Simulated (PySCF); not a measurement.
BeH₂. Atoms are numbered in the order given.

```xyz
3

Be     0.0000     0.0000     0.0000
H      0.0000     0.0000    -1.3413
H      0.0000     0.0000     1.3413
```
Charge 0, spin multiplicity 1.

Coordinates come from a PBE-D3(BJ)/def2-TZVPD optimisation. The isomer is the one that the SMILES or the coordinates give; other isomers of the formula were not compared.

Level of theory: PBE/def2-TZVPD (PySCF).

ESP charges are fitted to the potential on shells at 1.4 to 2.0 van der Waals radii. Atomic charges (e):

```json
[
 {"atom": "Be1", "ESP fit": "0.57", "meta-Löwdin": "0.97", "IAO": "1.13"},
 {"atom": "H2", "ESP fit": "-0.29", "meta-Löwdin": "-0.48", "IAO": "-0.57"},
 {"atom": "H3", "ESP fit": "-0.29", "meta-Löwdin": "-0.48", "IAO": "-0.57"}
]
```
